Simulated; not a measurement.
Gas-phase electronic energies from the program, PBE0-D4/def2-TZVP geometries. CBS: MP2 limit from def2 TZ/QZ plus the TZ coupled-cluster correction, frozen cores. DFT in def2-TZVPP. B3LYP here is the variant with VWN-RPA as its local correlation; programs differ in this. For Se outer-core shells are correlated without core-valence functions, which leaves a few kJ/mol of doubt a bond. Scalar relativity is left out up to krypton. One conformer a species, not always the lowest.

`C[SiH](C)[SiH2]Cl` + `FC(F)(F)[SeH]` → `C[SiH](F)[SiH2]Cl` + `CC(F)(F)[SeH]`  (redistribution)

| level | ΔE (kcal/mol) | difference from CCSD(T)/CBS |
| --- | --- | --- |
| PBE-D4 | -31.2 | 5.5 |
| r2SCAN-D4 | -33.1 | 3.6 |
| PBE0-D4 | -32.0 | 4.7 |
| B3LYP-D4 | -34.8 | 1.9 |
| ωB97X-V | -33.8 | 2.9 |
| ωB97M-V | -33.7 | 3.0 |
| B2PLYP | -36.0 | 0.7 |
| PBE | -31.6 | 5.1 |
| r2SCAN | -33.3 | 3.4 |
| PBE0 | -32.4 | 4.3 |
| B3LYP | -35.4 | 1.3 |
| HF/def2-TZVPP | -37.1 | -0.4 |
| MP2/def2-TZVPP | -36.3 | 0.4 |
| SCS-MP2/def2-TZVPP | -36.8 | -0.1 |
| CCSD/def2-TZVPP | -35.6 | 1.1 |
| CCSD(T)/def2-TZVPP | -35.0 | 1.7 |
| HF/def2-QZVPP | -37.6 | -0.9 |
| MP2/def2-QZVPP | -37.5 | -0.8 |
| SCS-MP2/def2-QZVPP | -38.0 | -1.3 |
| HF/CBS(def2) | -37.7 | -1.0 |
| MP2/CBS(def2) | -38.1 | -1.4 |
| CCSD/CBS(def2) | -37.3 | -0.6 |
| CCSD(T)/CBS | -36.7 | 0 |

Largest T1 diagnostic among the species: 0.011.

In def2-TZVPP, CCSD(T) changes the Hartree–Fock value by +2.1 kcal/mol (the triples alone add +0.6 kcal/mol) and MP2 changes it by +0.8 kcal/mol. From PBE to PBE0 (25 % exact exchange), in def2-TZVPP and without D4, ΔE moves by −0.8 kcal/mol.

CCSD(T)/CBS has its own doubt, a few kJ/mol and more with outer-core shells, so smaller differences from it don't rank the levels.

Wall-clock times of runs on species here (6 to 14 atoms): PBE-D4/def2-TZVPP single point (4 runs), 1.5 to 3.1 s each on 2 to 4 threads, plus one NVIDIA H100 GPU for one of the runs; PBE0-D4/def2-TZVP vibrational analysis (3 runs), 55 s to 2.2 min each on 4 threads. They ran on various AMD EPYC, Arm Neoverse and Intel Xeon processors. The hosts and some GPUs were shared with other jobs. The program was a development build.
